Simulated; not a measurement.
All-electron atom: V in [Ar] 3d3 4s2. Method: non-relativistic Kohn-Sham, revPBE, spin-polarised, spherical densities, point nucleus; open shells are filled with parallel spins first; computed with a radial shooting solver on a logarithmic mesh with Libxc functionals.

Normalised radial functions P(r) = r R(r), r in bohr:

| r | 3s up | 4s up | 3d down |
|---|---|---|---|
| 0.002175 | 0.0493 | 0.0135 | 0.0000 |
| 0.002855 | 0.0636 | 0.0174 | 0.0000 |
| 0.003747 | 0.0818 | 0.0224 | 0.0000 |
| 0.004919 | 0.1044 | 0.0286 | 0.0000 |
| 0.006508 | 0.1331 | 0.0365 | 0.0000 |
| 0.008543 | 0.1663 | 0.0456 | 0.0000 |
| 0.01121 | 0.2045 | 0.0560 | 0.0001 |
| 0.01472 | 0.2460 | 0.0674 | 0.0002 |
| 0.01932 | 0.2870 | 0.0786 | 0.0005 |
| 0.02536 | 0.3206 | 0.0878 | 0.0010 |
| 0.03328 | 0.3357 | 0.0919 | 0.0022 |
| 0.04369 | 0.3171 | 0.0867 | 0.0047 |
| 0.05781 | 0.2440 | 0.0665 | 0.0098 |
| 0.07587 | 0.1061 | 0.0284 | 0.0196 |
| 0.09959 | -0.0975 | -0.0276 | 0.0380 |
| 0.1307 | -0.3361 | -0.0929 | 0.0707 |
| 0.1716 | -0.5376 | -0.1471 | 0.1253 |
| 0.2252 | -0.5952 | -0.1599 | 0.2093 |
| 0.2956 | -0.4116 | -0.1041 | 0.3265 |
| 0.388 | 0.0260 | 0.0220 | 0.4703 |
| 0.5134 | 0.6018 | 0.1779 | 0.6236 |
| 0.6739 | 1.0344 | 0.2681 | 0.7441 |
| 0.8846 | 1.1311 | 0.2171 | 0.7944 |
| 1.161 | 0.8910 | 0.0142 | 0.7543 |
| 1.524 | 0.5138 | -0.2629 | 0.6414 |
| 2 | 0.2116 | -0.4975 | 0.4963 |
| 2.626 | 0.0592 | -0.6027 | 0.3560 |
| 3.446 | 0.0103 | -0.5504 | 0.2347 |
| 4.56 | 0.0009 | -0.3771 | 0.1304 |
| 5.985 | 0.0000 | -0.1970 | 0.0608 |
| 7.856 | 0.0000 | -0.0756 | 0.0228 |
| 10.31 | 0.0000 | -0.0192 | 0.0062 |

3s up: eigenvalue -70.157 eV, 2 radial nodes at r = 0.0883, 0.383 bohr, <r> = 0.956 bohr, 90 % of the charge inside 1.43 bohr. 4s up: eigenvalue -4.874 eV, 3 radial nodes at r = 0.0879, 0.373, 1.18 bohr, <r> = 3.31 bohr, 90 % of the charge inside 5.01 bohr. 3d down (empty): eigenvalue -3.700 eV, 0 radial nodes, <r> = 1.54 bohr, 90 % of the charge inside 2.82 bohr.

Timing: the calculation behind this needed 0.12 s on one thread (processor not recorded).
